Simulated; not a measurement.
Reactions of H₅O₂PSi, SMILES `O[SiH2]OP`.

Isolated molecules relaxed with PBE0-D4/def2-TZVP; ΔE leaves out vibrations. CBS: MP2 limit from def2 TZ/QZ plus the TZ coupled-cluster correction, frozen cores. This one scheme is used for every species. DFT in def2-TZVPP. Elements past krypton have def2 core potentials. For Mo, Sb, Se outer-core shells are correlated without core-valence functions, which leaves a few kJ/mol of doubt a bond. Scalar relativity is left out up to krypton. One conformer a species, not always the lowest. Close contacts that the SMILES don't draw, and that count in the energies: H···Al 1.99 Å in `O[CH2][Al]1[BH][CH2]1`; H···Al 1.98 Å in `[PH2][Al]1[BH][CH2]1`.

| reaction | PBE-D4 (kJ/mol) | MP2/CBS(def2) (kJ/mol) |
| --- | --- | --- |
| `O[SiH2]OP` + `C[SiH3]` → `C[SiH2]P` + `O[SiH2]O` | -48 | -39 |
| `O[SiH2]OP` + `N[CH]([SiH3])[SbH2]` → `NC([SiH3])[SiH2]O` + `P[O][SbH2]` | 80 | 97 |
| `O[SiH2]OP` + `CC[SiH2]CS` → `CC[SiH2]P` + `O[SiH2]OCS` | 18 | 45 |
| `O[SiH2]OP` + `PBS` → `PBSP` + `O[SiH2]O` | -29 | -25 |
| `O[SiH2]OP` + `[SiH3][SeH]` → `O[SiH2][SeH]` + `[SiH3]OP` | 16 | 16 |
| `O[SiH2]OP` + `CC[SiH2]O` → `CC[SiH](O)P` + `O[SiH2]O` | -51 | -40 |
| `O[SiH2]OP` + `[O]=[Mo]([F])([F])=[S]` → `F[SiH2]OP` + `[O]=[Mo]([OH])([F])=[S]` | -19 | -27 |
| `O[SiH2]OP` + `O[SiH2][SiH2]CF` → `O[SiH2][SiH2]P` + `O[SiH2]OCF` | -25 | -12 |
| `O[SiH2]OP` + `O[CH2][Al]1[BH][CH2]1` → `[PH2][Al]1[BH][CH2]1` + `OCO[SiH2]O` | -60 | -49 |
| `O[SiH2]OP` + `C#C[SiH3]` → `C#C[SiH2]P` + `O[SiH2]O` | -49 | -40 |

Question: Give the CCSD(T)/CBS values in the same order. (An estimate is asked.)

Answer: Computed: -37, 93, 40, -19, 17, -38, -27, -13, -51, -37 kJ/mol.

Largest T1 diagnostic: 0.025, for `[O]=[Mo]([OH])([F])=[S]`.

Wall-clock times of runs on species here (5 to 15 atoms): PBE-D4/def2-TZVPP single point (28 runs), 0.75 to 6 s each on 2 to 4 threads, plus one NVIDIA H100 GPU for one of the runs; PBE0-D4/def2-TZVP vibrational analysis (18 runs), 18 s to 3.3 min each on 2 to 4 threads. They ran on various AMD EPYC, Arm Neoverse and Intel Xeon processors (where recorded). Some hosts and some GPUs were shared, so the times are rough. The program was a development build.
